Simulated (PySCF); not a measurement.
A structure optimised at PBE-D3(BJ)/def2-SVP, used in a PySCF frequency run:

```
C
C 1 1.3297
O 1 1.3914 2 132.54
O 1 1.3914 2 132.54 3 180.00
H 2 1.0962 1 119.59 3 0.00
H 2 1.0962 5 120.82 1 180.00
C 3 1.4084 1 85.84 2 180.00
F 7 1.3329 3 113.74 1 -117.83
F 7 1.3329 8 108.10 3 127.33
```
Charge 0, spin multiplicity 1.

Write its SMILES, formula and point group.

C=C1OC(F)(F)O1, C3H2F2O2, C2v

What are its rotational constants (standard atomic weights)?

6.3414, 2.0994, 2.0255 GHz
